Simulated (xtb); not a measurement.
F4OW, charge -1, doublet, at a GFN2-xTB geometry (such geometries of metal compounds can be far from the true shape) (the multiplicity is a formal guess). Base run: xtb 6.7.1 with GFN2-xTB.

xtb was given this input:
```
$ xtb mol.xyz --gfn 2 --chrg -1 --uhf 1 --json

# file mol.xyz
6

W      0.06830354    -0.08411416     0.04394939
O      1.05674556    -1.30135662     0.67995486
F     -0.97134487    -0.69572284    -1.53092736
F      0.22087672     1.61990623     1.04804436
F      0.98756622     0.99128778    -1.34660359
F     -1.73803437    -0.06710439     0.86372059
```

The base run was repeated with changes; each row names its change, and settings that it needs were set with it.

| change | ΔE vs base (kcal/mol) | SCF cycles |
|---|---|---|
| base | 0.000 | 20 |
| charge = 0; multiplicity = 3 | 265.0 | 33 |
| charge = -1; multiplicity = 4 | 150.4 | 38 |
| charge = 1; multiplicity = 2 | 560.3 | 81 |
| charge = -2; multiplicity = 1 | -7.46 | 23 |
| charge = -1; multiplicity = 6 | 308.4 | 55 |
| charge = 0; multiplicity = 1 | 151.9 | 26 |

All states are at the same geometry, so the differences are vertical. In GFN-xTB differences between charges lack an empirical shift and aren't ionisation energies, and spin states lack spin polarisation.
